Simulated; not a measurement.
Cl, 17 electrons, occupied as [Ne] 3s2 3p4 4p1 (not the ground configuration). Calculated with a radial shooting solver on a logarithmic mesh with Libxc functionals: scalar-relativistic Kohn-Sham, BLYP, spin-polarised, spherical densities, point nucleus; open shells are filled with parallel spins first.

Normalised radial functions P(r) = r R(r), r in bohr:

| r | 3s up |
|---|---|
| 0.004505 | 0.0545 |
| 0.006008 | 0.0707 |
| 0.008013 | 0.0908 |
| 0.0106 | 0.1144 |
| 0.01414 | 0.1429 |
| 0.01886 | 0.1744 |
| 0.02496 | 0.2053 |
| 0.03328 | 0.2321 |
| 0.04404 | 0.2450 |
| 0.05874 | 0.2326 |
| 0.07834 | 0.1793 |
| 0.1037 | 0.0770 |
| 0.1383 | -0.0800 |
| 0.1829 | -0.2587 |
| 0.244 | -0.4109 |
| 0.3254 | -0.4456 |
| 0.4306 | -0.2958 |
| 0.5743 | 0.0507 |
| 0.7659 | 0.4861 |
| 1.013 | 0.8171 |
| 1.352 | 0.8998 |
| 1.788 | 0.7137 |
| 2.385 | 0.4057 |
| 3.181 | 0.1602 |
| 4.209 | 0.0426 |
| 5.614 | 0.0065 |
| 7.488 | 0.0005 |
| 9.908 | 0.0000 |
| 13.21 | 0.0000 |
| 17.48 | 0.0000 |
| 23.32 | 0.0000 |

3s up: eigenvalue -28.408 eV, 2 radial nodes at r = 0.121, 0.554 bohr, <r> = 1.48 bohr, 90 % of the charge inside 2.23 bohr.

Cost: the calculation behind this needed 0.14 s of wall time on one thread (processor not recorded).
